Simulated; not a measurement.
The numbers below are computed, except where a source is named.
Cu3+, 26 electrons, occupied as [Ar] 3d8. Code: a radial shooting solver on a logarithmic mesh with Libxc functionals. Model: Dirac Kohn-Sham, BLYP, spin-unpolarised, spherical densities, finite nucleus; open shells are shared between the two j in proportion to 2j + 1; Fermi nuclear charge, rms radius 3.8823 fm.

Unscreened Slater integrals over Kohn-Sham orbitals (cm^-1). Large and small components are both included. Empty in this configuration: 4s1/2.

| integral | value |
|---|---|
| F0(3d5/2,3d5/2) | 236280 |
| F2(3d5/2,3d5/2) | 109510 |
| F4(3d5/2,3d5/2) | 68157 |
| F0(3d5/2,3d3/2) | 236910 |
| F2(3d5/2,3d3/2) | 109790 |
| G2(3d5/2,3d3/2) | 109670 |
| G4(3d5/2,3d3/2) | 68263 |
| F0(3d5/2,3p3/2) | 250420 |
| F2(3d5/2,3p3/2) | 118370 |
| G1(3d5/2,3p3/2) | 145940 |
| G3(3d5/2,3p3/2) | 88755 |
| F0(3d5/2,3p1/2) | 252010 |
| G3(3d5/2,3p1/2) | 89306 |
| F0(3d5/2,4s1/2) | 119180 |
| G2(3d5/2,4s1/2) | 14028 |
| F0(3d3/2,3d3/2) | 237550 |
| F2(3d3/2,3d3/2) | 110080 |
| F0(3d3/2,3p3/2) | 251120 |
| F2(3d3/2,3p3/2) | 118690 |
| G1(3d3/2,3p3/2) | 146220 |
| G3(3d3/2,3p3/2) | 88942 |
| F0(3d3/2,3p1/2) | 252730 |
| G1(3d3/2,3p1/2) | 147450 |
| F0(3d3/2,4s1/2) | 119260 |
| G2(3d3/2,4s1/2) | 13882 |
| F0(3p3/2,3p3/2) | 268210 |
| F2(3p3/2,3p3/2) | 133950 |
| F0(3p3/2,3p1/2) | 270020 |
| G2(3p3/2,3p1/2) | 134700 |
| F0(3p3/2,4s1/2) | 121260 |
| G1(3p3/2,4s1/2) | 8515.8 |
| F0(3p1/2,3p1/2) | 271880 |
| F0(3p1/2,4s1/2) | 121430 |
| G1(3p1/2,4s1/2) | 8416.9 |
| F0(4s1/2,4s1/2) | 95259 |

The run behind this needed 0.13 s of wall time on one thread of Arm Neoverse N1. The host was shared with other jobs, which can slow a run.
